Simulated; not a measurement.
Mt, configuration [Hg] 5f14 6p5.75 6d7.25 7s2 (fractional occupations, a model configuration).

All-electron calculation, Dirac Kohn-Sham, LDA (Slater exchange, Perdew-Wang correlation), spin-unpolarised, spherical densities, finite nucleus; open shells fill j = l - 1/2 first; Fermi nuclear charge, rms radius 6.02 fm (estimated from 0.836 A^(1/3) + 0.57 fm). Program: a radial shooting solver on a logarithmic mesh with Libxc functionals.

Energy parts (hartree):
total: -43928.9506
kinetic: 60833.7949
electron-nucleus: -119949.6617
Hartree: 15830.6837
exchange-correlation: -643.7676

Orbitals (lengths in bohr, moments of r in powers of bohr; r(max) is where P^2 peaks; r(90%) holds 90 % of the orbital's charge):
orbital  occ.  eigenvalue (hartree)   <1/r>      <r^2>  r(90%)    r(max)
1s1/2       2             -6528.751   173.4  0.0001554  0.0196  0.005683
2s1/2       2             -1308.755   46.01   0.002217  0.0684   0.03654
2p1/2       2             -1274.079   46.49   0.001443  0.0579   0.02425
2p3/2       4             -932.8303   27.82   0.002592  0.0751   0.03573
3s1/2       2             -347.6727   16.24    0.01458   0.167    0.1048
3p1/2       2             -330.7162   16.27    0.01277   0.159   0.09548
3p3/2       4             -248.7502   11.29    0.01874   0.190    0.1178
3d3/2       4             -221.9257   11.20    0.01375   0.169   0.08922
3d5/2       6             -207.4210   10.41    0.01528   0.177   0.09477
4s1/2       2             -97.47591   6.930    0.06574   0.346    0.2320
4p1/2       2             -89.24287   6.853    0.06392   0.344    0.2262
4p3/2       4             -66.14939   5.153    0.08835   0.402    0.2674
4d3/2       4             -53.22843   4.988    0.08428   0.399    0.2534
4d5/2       6             -49.38867   4.708    0.09133   0.415    0.2642
4f5/2       6             -32.38500   4.491    0.07908   0.399    0.2167
4f7/2       8             -31.26835   4.387    0.08220   0.406    0.2213
5s1/2       2             -24.40796   3.196     0.2570   0.675    0.4638
5p1/2       2             -20.78306   3.094     0.2679   0.693    0.4688
5p3/2       4             -14.29613   2.431     0.3689   0.812    0.5476
5d3/2       4              -8.99651   2.224     0.4232   0.882    0.5689
5d5/2       6              -8.06462   2.107     0.4605   0.920    0.5918
5f5/2       6              -1.91743   1.701     0.6912    1.17    0.6495
5f7/2       8              -1.73630   1.655     0.7280    1.20    0.6629
6s1/2       2              -4.09509   1.388      1.120    1.41    0.9345
6p1/2       2              -2.85264   1.273      1.307    1.54    0.9874
6p3/2    3.75              -1.61584  0.9859      1.981    1.91     1.189
6d3/2       4              -0.27593  0.6928      4.184    2.90     1.483
6d5/2    3.25              -0.19385  0.6310      5.106    3.24     1.584
7s1/2       2              -0.30468  0.4740      8.246    3.97     2.278

The highest occupied level is 6d5/2 at -5.275 eV. The density falls to 0.001 e/bohr^3 at r = 4.54 bohr. Summed over all electrons, <r^2> = 81.98 bohr^2, which gives a Langevin (diamagnetic) susceptibility term of -64.9 x 10^-6 cm^3/mol.

The calculation behind this took 0.18 s of wall time on one thread (processor not recorded).
